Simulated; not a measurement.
Isoelectronic series with 17 electrons, all held in the configuration [Ne] 3s2 3p5, which need not be the ground one along the series. Method: scalar-relativistic Kohn-Sham, r2SCAN, spin-unpolarised, spherical densities, finite nucleus; meta-GGA in the generalised Kohn-Sham scheme; Fermi nuclear charge, rms radius of each element as measured or else 0.836 A^(1/3) + 0.57 fm; computed with a radial shooting solver on a logarithmic mesh with Libxc functionals. Total energies (hartree) and orbital eigenvalues (hartree):

ion    E (hartree)         3p         3s         2p
Cl      -461.58495   -0.32771   -0.79380   -7.15575
Mn8+   -1136.89828   -7.75219   -9.02167  -30.04754
As16+  -2130.14088  -22.57262  -24.77156  -69.45241
Nb24+  -3450.49720  -44.72718  -48.10374  -125.4061
In32+  -5111.15473  -74.33080  -79.31603  -198.2218
La40+   -7129.6890  -111.5604  -118.8460  -288.3376
Tb48+   -9529.0525  -156.6443  -167.2898  -396.3014
Ta56+  -12339.0422  -209.8623  -225.4459  -522.7733
Tl64+  -15598.9414  -271.5490  -294.3932  -668.5305
Ac72+  -19360.5875  -342.0997  -375.5966  -834.4775
Bk80+  -23694.9660  -421.9764  -471.1062  -1021.655
Db88+  -28700.9845  -511.7169  -583.8495  -1231.253

Cost: 12 timed runs behind this needed 0.06 to 0.07 s of wall time each (median 0.07 s), on one thread (processor not recorded).
